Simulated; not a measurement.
Values are calculated unless marked as measured or tabulated.
Q: Level of theory: non-relativistic Kohn-Sham, LB94 model potential, spin-polarised, spherical densities, point nucleus; open shells are filled with parallel spins first (spin-orbit coupling, left out, can overturn this in heavy ions) (a radial shooting solver on a logarithmic mesh with Libxc functionals). Response by self-consistent Sternheimer equations with the Hartree and adiabatic LDA kernel. For heavy and open-shell atoms this level of theory can miss by tens of per cent. Rank Tb, Ta+, Ag+, Xe+, Np2+, Cl2+ (NIST ground configurations) by static dipole polarisability, largest first.

A: Tb 153.9, Ta+ 42.10, Xe+ 18.18, Np2+ 12.22, Ag+ 8.890, Cl2+ 5.960 bohr^3.

Cost: 6 timed runs behind this needed 0.44 to 2.6 s of wall time each (median 1.9 s), on one thread (processor not recorded).
